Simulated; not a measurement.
The mendelevium ion Md2+, configuration [Rn] 5f13. All-electron calculation, scalar-relativistic Kohn-Sham, PBE, spin-polarised, spherical densities, finite nucleus; open shells are filled with parallel spins first (spin-orbit coupling, left out, can overturn this in heavy ions); Fermi nuclear charge, rms radius 5.89 fm (estimated from 0.836 A^(1/3) + 0.57 fm). Program: a radial shooting solver on a logarithmic mesh with Libxc functionals.

Unscreened Slater integrals over Kohn-Sham orbitals (hartree). They are taken over the spin-up orbitals.

integral     value
F0(5f,5f)  0.85348
F2(5f,5f)  0.41819
F4(5f,5f)  0.27180
F6(5f,5f)  0.19921
F0(5f,6p)  0.65522
F2(5f,6p)  0.27969
G2(5f,6p)  0.17871
G4(5f,6p)  0.13150
F0(5f,6s)  0.77463
G3(5f,6s)  0.23551
F0(6p,6p)  0.57361
F2(6p,6p)  0.31254
F0(6p,6s)  0.63508
G1(6p,6s)  0.38181
F0(6s,6s)  0.73209

Derived for the open shells (J is the average intra-shell exchange parameter used in DFT+U). 5f: F4/F2 = 0.650, F6/F2 = 0.476, J = (286 F2 + 195 F4 + 250 F6)/6435 = 0.03456 hartree.

The calculation behind this needed 0.46 s of wall time on one thread (processor not recorded).
